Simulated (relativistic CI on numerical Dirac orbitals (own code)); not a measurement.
Calculated levels, Lv37+

Calculated at this level of theory: Dirac-Coulomb-Breit CI, KLI orbitals optimised for each configuration, a model potential for QED, unscaled Slater integrals (own radial code, finite nucleus).

CI space (outside the closed core [Kr] 4d10 4f14): 5s²5p⁶5d¹⁰5f, 5s²5p⁶5d¹⁰6s, 5s²5p⁶5d¹⁰5g, 5s²5p⁶5d⁹5f², 5s²5p⁶5d¹⁰6p, 5s²5p⁶5d⁹5f6s, 5s²5p⁶5d⁹5f5g, 5s²5p⁶5d¹⁰6d, 5s²5p⁵5d¹⁰5f², 5s²5p⁶5d⁹5f6p, 5s²5p⁶5d¹⁰6f, 5s²5p⁶5d¹⁰7s, 5s²5p⁵5d¹⁰5f5g, 5s²5p⁶5d¹⁰7p, 5s5p⁶5d¹⁰5f², 5s²5p⁶5d¹⁰6g, 5s²5p⁶5d¹⁰7d, 5s²5p⁵5d¹⁰5f6s, 5s²5p⁶5d¹⁰8s. Double excitations out of closed p, d and f shells are left out; levels of such configurations are missing from the list, as are those of other unlisted configurations, and high levels can miss mixing partners.

The lowest level is 5s²5p⁶5d¹⁰5f ²F°5/2, with 100 % of that term; Hund's rules for 5s²5p⁶5d¹⁰5f give ²F° with J = 5/2, in agreement.

```csv
No.,Configuration,Term,J,E (eV),%,Landé g,jj configuration (%)
1,5s²5p⁶5d¹⁰5f,²F°,5/2,0.000,100,0.853,5f5/2 (100)
2,5s²5p⁶5d¹⁰5f,²F°,7/2,11.848,100,1.139,5f7/2 (100)
3,5s²5p⁶5d¹⁰6s,²S,1/2,38.288,100,1.998,6s (100)
4,5s²5p⁶5d¹⁰6p,²P°,1/2,97.043,99,0.662,6p1/2 (99)
5,5s²5p⁶5d⁹5f²,⁴F,5/2,215.922,38,0.926,5d5/2^5 5f5/2^2 (98)
6,5s²5p⁶5d⁹5f²,⁴F,3/2,216.168,86,0.469,5d5/2^5 5f5/2^2 (92)
7,5s²5p⁶5d⁹5f²,⁴G,7/2,218.187,35,0.992,5d5/2^5 5f5/2^2 (94)
8,5s²5p⁶5d¹⁰6p,²P°,3/2,219.435,98,1.331,6p3/2 (98)
9,5s²5p⁶5d⁹5f²,²K,13/2,219.931,44,0.977,5d5/2^5 5f5/2^2 (99)
10,5s²5p⁶5d⁹5f²,⁴H,9/2,220.794,31,0.989,5d5/2^5 5f5/2^2 (97)
11,5s²5p⁶5d⁹5f²,⁴G,5/2,221.076,25,1.004,5d5/2^5 5f5/2^2 (94)
12,5s²5p⁶5d⁹5f²,⁴I,11/2,222.197,31,0.974,5d5/2^5 5f5/2^2 (98)
13,5s²5p⁶5d⁹5f²,⁴D,3/2,223.309,36,1.103,5d5/2^5 5f5/2^2 (92)
14,5s²5p⁶5d⁹5f²,⁴G,7/2,223.781,34,1.021,5d5/2^5 5f5/2^2 (94)
15,5s²5p⁶5d⁹5f²,⁴P,1/2,224.993,57,1.801,5d5/2^5 5f5/2^2 (90)
16,5s²5p⁶5d⁹5f²,²H,9/2,225.817,28,1.003,5d5/2^5 5f5/2^2 (97)
17,5s²5p⁶5d⁹5f²,⁴F,7/2,226.650,38,1.191,5d5/2^5 5f5/2 5f7/2 (97)
18,5s²5p⁶5d⁹5f²,⁴F,9/2,228.779,46,1.213,5d5/2^5 5f5/2 5f7/2 (93)
19,5s²5p⁶5d⁹5f²,⁴K,15/2,229.643,71,1.087,5d5/2^5 5f5/2 5f7/2 (100)
20,5s²5p⁶5d⁹5f²,⁴F,5/2,229.738,43,0.970,5d5/2^5 5f5/2 5f7/2 (92)
21,5s²5p⁶5d⁹5f²,²G,7/2,230.420,39,1.118,5d5/2^5 5f5/2 5f7/2 (94)
22,5s²5p⁶5d⁹5f²,⁴H,11/2,230.699,49,1.161,5d5/2^5 5f5/2 5f7/2 (98)
23,5s²5p⁶5d⁹5f²,⁴D,5/2,230.971,26,1.172,5d5/2^5 5f5/2^2 (78)
24,5s²5p⁶5d⁹5f²,⁴H,13/2,231.621,41,1.131,5d5/2^5 5f5/2 5f7/2 (98)
25,5s²5p⁶5d⁹5f²,²L,17/2,232.479,67,1.094,5d5/2^5 5f5/2 5f7/2 (95)
26,5s²5p⁶5d⁹5f²,²H,9/2,232.718,47,1.001,5d5/2^5 5f5/2 5f7/2 (97)
27,5s²5p⁶5d⁹5f²,⁴D,5/2,232.927,35,1.171,5d5/2^5 5f5/2 5f7/2 (88)
28,5s²5p⁶5d⁹5f²,²G,7/2,233.287,33,1.015,5d5/2^5 5f5/2 5f7/2 (83)
29,5s²5p⁶5d⁹5f²,²D,3/2,233.668,61,0.931,5d5/2^5 5f5/2 5f7/2 (95)
30,5s²5p⁶5d⁹5f²,⁴G,9/2,233.691,50,1.103,5d5/2^5 5f5/2 5f7/2 (96)
31,5s²5p⁶5d⁹5f²,⁴I,13/2,233.730,43,1.059,5d5/2^5 5f5/2 5f7/2 (100)
32,5s²5p⁶5d⁹5f²,²H,11/2,233.926,33,1.061,5d5/2^5 5f5/2 5f7/2 (99)
33,5s²5p⁶5d⁹5f²,⁴D,1/2,234.386,44,0.645,5d5/2^5 5f5/2 5f7/2 (97)
34,5s²5p⁶5d¹⁰5g,²G,7/2,235.813,26,1.054,5d5/2^5 5f5/2 5f7/2 (70)
35,5s²5p⁶5d⁹5f²,⁴P,3/2,236.175,43,1.232,5d5/2^5 5f5/2 5f7/2 (95)
36,5s²5p⁶5d⁹5f²,⁴H,11/2,236.749,55,1.115,5d5/2^5 5f5/2 5f7/2 (98)
37,5s²5p⁶5d⁹5f²,²H,9/2,237.574,41,1.053,5d5/2^5 5f5/2 5f7/2 (96)
38,5s²5p⁶5d⁹5f²,²G,7/2,239.001,24,1.021,5d5/2^5 5f5/2 5f7/2 (72)
39,5s²5p⁶5d⁹5f²,²K,15/2,239.270,50,1.102,5d5/2^5 5f5/2 5f7/2 (85)
40,5s²5p⁶5d⁹5f²,²G,9/2,239.288,32,1.127,5d5/2^5 5f5/2 5f7/2 (60)
41,5s²5p⁶5d⁹5f²,²D,5/2,239.342,34,1.188,5d5/2^5 5f5/2 5f7/2 (85)
42,5s²5p⁶5d⁹5f²,²I,13/2,240.131,55,1.095,5d5/2^5 5f5/2 5f7/2 (82)
43,5s²5p⁶5d⁹5f²,⁴F,7/2,240.702,45,1.186,5d5/2^5 5f5/2 5f7/2 (88)
44,5s²5p⁶5d⁹5f²,⁴F,9/2,240.968,30,1.138,5d5/2^5 5f7/2^2 (38)
45,5s²5p⁶5d⁹5f²,²H,11/2,241.147,49,1.057,5d5/2^5 5f5/2 5f7/2 (88)
46,5s²5p⁶5d⁹5f²,⁴K,17/2,241.316,67,1.134,5d5/2^5 5f7/2^2 (95)
47,5s²5p⁶5d⁹5f²,²P,3/2,241.666,29,1.202,5d5/2^5 5f5/2 5f7/2 (96)
48,5s²5p⁶5d⁹5f²,²P,1/2,242.107,42,1.485,5d5/2^5 5f5/2 5f7/2 (86)
49,5s²5p⁶5d⁹5f²,²F,5/2,242.135,44,1.141,5d5/2^5 5f5/2 5f7/2 (96)
50,5s²5p⁶5d⁹5f²,²F,7/2,242.729,53,1.128,5d5/2^5 5f7/2^2 (87)
51,5s²5p⁶5d⁹5f²,⁴H,13/2,243.993,51,1.142,5d5/2^5 5f7/2^2 (88)
52,5s²5p⁶5d⁹5f²,²H,11/2,244.532,51,1.133,5d5/2^5 5f7/2^2 (98)
53,5s²5p⁶5d⁹5f²,⁴G,5/2,244.743,41,0.866,5d5/2^5 5f5/2 5f7/2 (69)
54,5s²5p⁶5d⁹5f²,²K,15/2,246.437,49,1.104,5d5/2^5 5f7/2^2 (85)
55,5s²5p⁶5d⁹5f²,²P,3/2,246.532,41,1.146,5d5/2^5 5f7/2^2 (92)
56,5s²5p⁶5d⁹5f²,²H,11/2,246.981,47,1.098,5d5/2^5 5f7/2^2 (86)
57,5s²5p⁶5d⁹5f²,²D,5/2,247.103,46,1.194,5d5/2^5 5f7/2^2 (92)
58,5s²5p⁶5d⁹5f²,²G,9/2,249.210,39,1.136,5d5/2^5 5f7/2^2 (71)
59,5s²5p⁶5d⁹5f²,⁴F,3/2,249.539,31,0.898,5d5/2^5 5f5/2 5f7/2 (60)
60,5s²5p⁶5d⁹5f²,²I,13/2,251.822,44,1.116,5d5/2^5 5f7/2^2 (92)
61,5s²5p⁶5d⁹5f²,²F,7/2,252.147,49,1.136,5d5/2^5 5f7/2^2 (95)
62,5s²5p⁶5d⁹5f²,²G,9/2,252.191,48,1.172,5d5/2^5 5f7/2^2 (96)
63,5s²5p⁶5d⁹5f²,²P,1/2,253.699,56,1.037,5d5/2^5 5f7/2^2 (94)
64,5s²5p⁶5d⁹5f6s,⁴P°,1/2,253.781,88,2.411,5d5/2^5 5f5/2 6s (99)
65,5s²5p⁶5d⁹5f²,⁴H,7/2,255.070,34,0.855,5d3/2^3 5d5/2^6 5f5/2^2 (50)
66,5s²5p⁶5d⁹5f²,²P,3/2,255.086,40,1.193,5d5/2^5 5f7/2^2 (95)
67,5s²5p⁶5d⁹5f6s,⁴P°,3/2,256.807,65,1.522,5d5/2^5 5f5/2 6s (93)
68,5s²5p⁶5d⁹5f6s,²P°,1/2,258.556,68,0.525,5d5/2^5 5f5/2 6s (96)
69,5s²5p⁶5d⁹5f²,⁴F,7/2,258.605,29,1.116,5d5/2^5 5f7/2^2 (61)
70,5s²5p⁶5d⁹5f²,²D,5/2,258.652,60,1.168,5d5/2^5 5f7/2^2 (96)
```

Energies count from the lowest computed level; ° marks odd parity. Filled j subshells are mostly left out of the jj labels.

The mean weight of the leading LS term, summed over parents, in these 70 levels is 49 %, and that of the leading jj configuration (from the same eigenvectors) 89 %, so jj coupling describes them better and the LS labels are nominal.

At this charge transitions that keep the count of f electrons are usually good to a few per cent. Terms inside the open d or f shell come out 10 to 20 % too wide with unscaled integrals. Levels that differ in their count of f electrons can be misplaced by several ten thousand cm⁻¹, since the correlation energy of f electrons is missing or only estimated; rates across such gaps can be off by orders of magnitude.

LS names give the leading component of a level, which can be under half, so a name can repeat, a term be missing and a line seem to break the LS rules.

The run behind this took 1.4 s on one thread of AMD EPYC 9B45 (Zen 5). The host was shared with other jobs, which can slow a run.
